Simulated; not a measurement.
Results of a calculation; reference values are marked as such.
Isoelectronic series with 3 electrons, all held in the configuration [He] 2s1, which need not be the ground one along the series. Level of theory: Dirac Kohn-Sham, PBE, spin-unpolarised, spherical densities, point nucleus (a radial shooting solver on a logarithmic mesh with Libxc functionals). Total energies (hartree) and mean radii <r> (bohr):

ion     E (hartree)    2s1/2     1s1/2
Pb79+    -8324.4690  0.06400   0.01597
Fr84+    -9531.6606  0.05891   0.01472
U89+    -10862.5358  0.05425   0.01358
Bk94+   -12333.8575  0.04996   0.01251
No99+   -13967.8334  0.04596   0.01152
Bh104+  -15794.9180  0.04220   0.01058
Ts114+  -20226.3538  0.03511  0.008781

Estimate the row of Cn109+.

Answer. E (hartree) -17858.8241; 2s1/2 0.03860; 1s1/2 0.009670.

Run times: 8 timed runs behind this needed 0.02 s of wall time each, on one thread (processor not recorded).
